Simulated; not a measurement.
Z-matrix (Å, degrees):
```
C
B 1 1.572
H 1 1.093 2 112.6
H 1 1.093 2 110.4 3 120.6
H 1 1.093 2 110.4 3 -120.6
O 2 1.553 1 110.8 3 57.9
F 2 1.366 1 118.5 3 -180.0
O 2 1.553 1 110.8 3 -57.9
C 6 1.262 2 121.2 1 -148.2
C 8 1.262 2 121.2 1 148.2
C 9 1.530 6 114.0 2 -169.3
C 9 1.384 6 124.8 2 13.6
C 10 1.530 8 114.0 2 169.3
F 11 1.326 9 110.1 6 58.4
F 11 1.329 9 109.8 6 -61.3
F 11 1.331 9 111.2 6 178.7
H 12 1.076 9 122.0 6 179.5
F 13 1.326 10 110.1 8 -58.4
F 13 1.329 10 109.8 8 61.3
F 13 1.331 10 111.2 8 -178.7
```

Charge 0, multiplicity 1.

(1) List the CAM-B3LYP/def2-TZVPP orbital energies in eV. (An estimate is asked.)

Answers

(1) The program gave: Occupied: -675.69, -675.69, -675.58, -675.58, -675.56, -675.56, -672.86, -524.87, -524.87, -286.93, -286.93, -283.46, -283.46, -280.49, -277.76, -187.86, -39.38, -39.37, -36.86, -36.86, -36.79, -36.79, -34.59, -33.50, -32.87, -25.90, -24.15, -23.16, -21.55, -21.26, -20.60, -19.62, -19.46, -19.43, -19.42, -18.96, -18.49, -17.78, -17.01, -16.47, -16.05, -15.91, -15.91, -15.87, -15.41, -15.19, -15.04, -14.94, -14.72, -14.48, -14.37, -14.28, -14.28, -14.22, -13.79, -13.03, -12.93, -12.24, -12.24, -11.54, -10.91, -10.12. Lowest empty: -2.56, 1.15, 1.80, 2.57, 3.17, 3.41, 3.49, 3.60.
